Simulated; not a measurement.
Effect of the nuclear size on the astatine ion At+, [Hg] 6p4. All-electron calculation, Dirac Kohn-Sham, relativistic LDA (MacDonald-Vosko exchange, VWN5 correlation), spin-unpolarised, spherical densities, finite nucleus; open shells fill j = l - 1/2 first; Fermi nuclear charge, rms radius 5.5391 fm. Program: a radial shooting solver on a logarithmic mesh with Libxc functionals. The rms radius is varied about that value; shifts are against it.

rms radius (fm)  total energy shift (eV)  density at nucleus (e/bohr^3)  1s1/2 shift (meV)  2s1/2 shift (meV)  5p1/2 shift (meV)  6s1/2 shift (meV)  6p1/2 shift (meV)  6p3/2 shift (meV)  7s1/2 (empty) shift (meV)
4.8633                             -39.7                      3.664e+06             -15600              -2440              0.192              -4.60              0.310              0.514                     -0.692
5.2621                             -16.6                       3.53e+06              -6530              -1020              0.079              -1.92              0.130              0.215                     -0.289
5.5391                                 0                      3.446e+06              0.000              0.000              0.000              0.000              0.000              0.000                      0.000
6.0487                              31.8                      3.306e+06              12500               1950             -0.147               3.67             -0.247             -0.411                      0.553
6.5915                              67.2                      3.175e+06              26400               4130             -0.306               7.77             -0.522             -0.869                       1.17

Slopes of the eigenvalues against <r^2> in GHz/fm^2, as finite differences over the two radii next to the reference (eigenvalue slopes, not the field-shift constants of lines): 1s1/2 516000, 2s1/2 80800, 5p1/2 -6.16, 6s1/2 152, 6p1/2 -10.2, 6p3/2 -17.0, 7s1/2 (empty) 22.9.

Time and hardware: 5 timed runs behind this took 0.14 to 0.15 s of wall time each (median 0.14 s), on one thread (processor not recorded).
